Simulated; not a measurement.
Results of a calculation; reference values are marked as such.
Orbital eigenvalues (eV) of the lawrencium ion Lr21+, [Hg] 5f2, at several levels of relativity; Dirac values are averaged over j with weights 2j + 1. Spin-unpolarised spherical Kohn-Sham, LDA (Slater exchange, Perdew-Wang correlation), point nucleus unless stated (finite: rms radius 5.9465 fm), a radial shooting solver on a logarithmic mesh with Libxc functionals. A level marked "c x" has the speed of light scaled by that factor and shares open shells by 2j + 1; other Dirac levels either fill j = l - 1/2 first or share by 2j + 1.

\begin{tabular}{lrrrrr}
shell & non-rel. & scalar-rel. & Dirac, 2j+1 shares & Dirac, 2j+1 shares, finite nucleus & change of magnitude, last against first (%) \\ \hline
3s & -6391.0 & -8386.2 & -8344.5 & -8317.0 & +30.14 \\
3p & -6067.3 & -6668.0 & -6816.9 & -6816.5 & +12.35 \\
3d & -5460.4 & -5451.4 & -5428.8 & -5429.8 & -0.56 \\
4s & -2062.3 & -2629.5 & -2617.4 & -2609.7 & +26.54 \\
4p & -1906.7 & -2070.6 & -2112.0 & -2112.0 & +10.77 \\
4d & -1614.5 & -1606.6 & -1601.0 & -1601.4 & -0.81 \\
4f & -1205.9 & -1148.1 & -1143.7 & -1144.0 & -5.13 \\
5s & -812.29 & -977.54 & -974.21 & -971.97 & +19.66 \\
5p & -745.16 & -789.34 & -801.24 & -801.27 & +7.53 \\
5d & -623.35 & -618.45 & -617.29 & -617.42 & -0.95 \\
5f & -467.36 & -452.12 & -451.47 & -451.56 & -3.38 \\
6s & -418.01 & -474.70 & -473.73 & -472.99 & +13.15 \\
\end{tabular}

Timing: 4 timed runs behind this took 0.1 to 0.21 s of wall time each, on one thread (processor not recorded).
